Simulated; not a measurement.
Question: Charge is removed step by step from the 5p3/2 level of neutral uranium, starting from [Kr] 4d10 4f14 5s2 5p(1/2: 2, 3/2: 4) 5d10 5f3 6s2 6p6 6d1 7s2. Method: Dirac Kohn-Sham, PBE, spin-unpolarised, spherical densities, finite nucleus; open shells fill j = l - 1/2 first; Fermi nuclear charge, rms radius 5.8571 fm; computed with a radial shooting solver on a logarithmic mesh with Libxc functionals. At the starting occupation the eigenvalue is -192.52 eV. Estimate the energy to remove one whole electron from this level, the eigenvalue at the end, and how far E(n) bends from a straight line.

Answer: Delta-SCF 200.48 eV; final eigenvalue -208.90 eV; the deviation from the straight line is -2.052 eV at 0.5 electron removed, the largest on the grid computed. Slater's transition state (half an electron removed) gives 200.36 eV. Integrating minus the eigenvalue over the occupation (Janak's theorem) gives 200.48 eV. The mean slope of the eigenvalue, de/dn, is 16.4 eV per electron.

Time and hardware: 9 timed runs behind this took 0.22 to 0.3 s of wall time each (median 0.24 s), on one thread (processor not recorded).
